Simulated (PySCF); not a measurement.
Fill in the blanks.

Compound: C2H12Ge2OSi.
SMILES: `C[C@@H]([GeH3])[GeH2][O][SiH3]`

Conformer (atom-mapped SMILES and torsion angles): `[CH3:1][C@@H:2]([GeH3:3])[GeH2:4][O:5][SiH3:6]`: C1–C2–Ge4–O5 -164°, C2–Ge4–O5–Si6 -69°.

```csv
property,level,value
point group,PBE0-D3(BJ)/def2-SVP,?
"rotational constants A, B, C",PBE0-D3(BJ)/def2-SVP,"1.414, 0.840, 0.573 GHz"
dipole moment,wB97X-D/def2-SVPD,1.89 D
HOMO energy,wB97X-D/def2-SVPD,-9.74 eV
LUMO energy,wB97X-D/def2-SVPD,?
lowest singlet excitation,TDDFT wB97X-D/def2-SVPD,?
strongest line among the 10 lowest singlet transitions,TDDFT wB97X-D/def2-SVPD,"S5 at 8.01 eV (155 nm, f = 0.310)"
lowest triplet excitation (Tamm–Dancoff),TDA wB97X-D/def2-SVPD,6.60 eV
static isotropic polarisability,wB97X-D/def2-SVPD,?
vertical ionisation energy,ΔSCF wB97X-D/def2-SVPD,9.77 eV
electronic spatial extent ⟨r²⟩ about the centre of nuclear charge,wB97X-D/def2-SVPD,1903 bohr²
13C chemical shifts (computed TMS as zero) by class,GIAO CAM-B3LYP/pcSseg-1,"11.6 (1 C), 4.4 (1 C) ppm"
1H chemical shifts (computed TMS as zero) by class,GIAO CAM-B3LYP/pcSseg-1,"5.23 (1 H), 4.81 (3 H), 4.80 (1 H), 3.94 (3 H), 1.16 (3 H), 0.89 (1 H) ppm"
"isotropic shieldings of nuclei other than C and H, by class",GIAO CAM-B3LYP/pcSseg-1,?
core binding energies,"ΔSCF SCAN, pcX-2 on the ionised atom, pcseg-1 elsewhere, spin-free X2C, 2p3/2 from a spin–orbit splitting computed afterwards within the 2p shell","Si2p3/2 107.1, C1s 290.1, C1s 290.9, O1s 537.1, Si1s 1847.1 eV"
```

Gas-phase values; electronic properties from PySCF, density fitting. One conformer (not necessarily the lowest) at the PBE0-D3(BJ)/def2-SVP geometry, without solvent or vibrations. Relativistic effects, spin–orbit coupling among them, are left out (core-ionisation runs apart) although an element past zinc is present. Atoms bound to Ge lack the heavy atom's spin–orbit term in their shielding, so their NMR values are less reliable. NMR classes are plain means over equivalent atoms (diastereotopic ones count apart unless rotation or inversion swaps them), as if these changed places fast; in this geometry the members of some classes differ.

The isotropic shieldings of nuclei other than C and H, by class?

337 (1 O), 383 (1 Si), 1315 (1 Ge), 1516 (1 Ge) ppm.

What is the static isotropic polarisability?

114.7 au.

What is the point group?

C1.

Give the LUMO energy.

1.52 eV.

The lowest singlet excitation?

6.87 eV (181 nm, f = 0.001).

In atomic units the dipole is 0.74 e·bohr (1 au = 2.5417 D). The principal polarisabilities are 99.2, 119.0 and 126.0 au; their mean is the isotropic value. The ΔSCF ionisation energy exceeds −ε(HOMO) by 0.03 eV with wB97X-D.

Timing: 4 timed runs behind this (inputs of 18 atoms) took 51 s to 8.1 min of wall time each, on one thread of Arm Neoverse V2. Among them: CAM-B3LYP/pcSseg-1 NMR shielding, 51 s; TDDFT wB97X-D/def2-SVPD, 6.8 min; PBE0-D3(BJ)/def2-SVP geometry optimisation, 8.1 min. The times give a sense of scale, and aren't a controlled comparison. The hosts were shared with other jobs, which can slow a run.
